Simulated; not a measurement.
A set of 12 reactions (hydrogenolysis), with CCSD(T)/CBS values in kJ/mol:

```csv
reaction,ΔE
`F[SiH](Cl)[GeH3]` + H₂ → `Cl[SiH2][GeH3]` + H–F,113.1
`O=CC([SiH3])[SeH]` + H₂ → `O=CC[SiH3]` + H₂Se,-58.1
`C[CH]([SiH3])[GeH3]` + H₂ → `CC[SiH3]` + GeH₄,-27.3
`FB(S)O[SiH3]` + H₂ → `[SiH3]OBS` + H–F,115.7
`F[Si](F)(F)BCl` + H₂ → `B[Si](F)(F)F` + HCl,76.5
`CC1(C)BN1` + H₂ → `CC1BN1` + CH₄,-56.9
`CC(O)(F)[SeH]` + H₂ → `CC(O)[SeH]` + H–F,-53.3
`C[Si](O)([SiH3])S` + H₂ → `O[SiH]([SiH3])S` + CH₄,-13.0
`C[SiH2][AsH2]` + H₂ → `[SiH3][AsH2]` + CH₄,-25.4
`C/C(F)=C(/C)F` + H₂ → `C/C(F)=C\F` + CH₄,-42.3
`F[SiH](Cl)C#C[SiH2]Cl` + H₂ → `F[SiH2]C#C[SiH2]Cl` + HCl,84.1
`CC(O)(F)S` + H₂ → `CC(F)S` + H₂O,-61.5
```

Computed with an electronic-structure code on PBE0-D4/def2-TZVP structures; ΔE is electronic, products minus reactants. CCSD(T)/CBS is the MP2 limit (def2-TZVPP, def2-QZVPP) plus CCSD(T) − MP2 in def2-TZVPP, frozen cores. This one scheme is used for every species. Double bonds are as drawn, so ΔE can hold a change between cis and trans. Functionals use def2-TZVPP. B3LYP here is the variant with VWN-RPA as its local correlation; programs differ in this. For As, Ge, Se outer-core shells are correlated without core-valence functions, which leaves a few kJ/mol of doubt a bond. Scalar relativity is left out up to krypton. Each species was taken in one conformer, which may not be the lowest.

(1) Give the mean, mean absolute and largest difference (level minus CCSD(T)/CBS, kJ/mol) for: PBE-D4, B3LYP-D4, ωB97M-V, PBE, r2SCAN, PBE0, B3LYP, HF/def2-TZVPP, MP2/def2-TZVPP, SCS-MP2/def2-TZVPP, CCSD/def2-TZVPP, CCSD(T)/def2-TZVPP, HF/def2-QZVPP, HF/CBS(def2). (Estimate.)

The largest T1 diagnostic in the set is 0.014, for `O=CC[SiH3]` (customary mark 0.02).

CCSD(T)/CBS is a level of theory with its own doubt, and the functionals carry their triple-zeta basis error, so these figures describe this set and don't rank the functionals.

## Answers

(1) The program gave:
| level | mean | mean absolute | largest |
| --- | --- | --- | --- |
| PBE-D4 | 4.4 | 5.8 | 18.6 |
| B3LYP-D4 | 0.8 | 5.2 | 14.4 |
| ωB97M-V | 1.8 | 5.0 | 14.9 |
| PBE | -0.7 | 6.3 | 17.1 |
| r2SCAN | 5.0 | 7.6 | 24.4 |
| PBE0 | -4.4 | 6.4 | -17.3 |
| B3LYP | -7.5 | 10.8 | -25.8 |
| HF/def2-TZVPP | -18.2 | 19.5 | -43.8 |
| MP2/def2-TZVPP | 4.0 | 4.2 | 9.6 |
| SCS-MP2/def2-TZVPP | -0.7 | 2.1 | 4.2 |
| CCSD/def2-TZVPP | -5.6 | 6.0 | -12.2 |
| CCSD(T)/def2-TZVPP | -1.0 | 2.7 | -4.8 |
| HF/def2-QZVPP | -18.4 | 19.7 | -44.1 |
| HF/CBS(def2) | -18.4 | 19.8 | -44.2 |

Wall-clock times of runs on species here (2 to 14 atoms): PBE-D4/def2-TZVPP single point (31 runs), 0.1 to 7 s each on 2 to 4 threads, plus one NVIDIA H100 GPU for 2 of the runs; B3LYP-D4/def2-TZVPP single point (31 runs), 0.1 to 9 s each on 2 to 4 threads, plus one NVIDIA H100 GPU for 2 of the runs; PBE0-D4/def2-TZVP relaxation (31 runs), 0.15 s to 2.2 min each on 2 to 4 threads, plus one NVIDIA H100 GPU for 2 of the runs; PBE0-D4/def2-TZVP vibrational analysis (24 runs), 0.15 s to 4.3 min each on 2 to 4 threads, plus one NVIDIA H100 GPU for one of the runs. They ran on various AMD EPYC, Arm Neoverse and Intel Xeon processors (where recorded). Some hosts and some GPUs were shared, so the times are rough. The program was a development build.
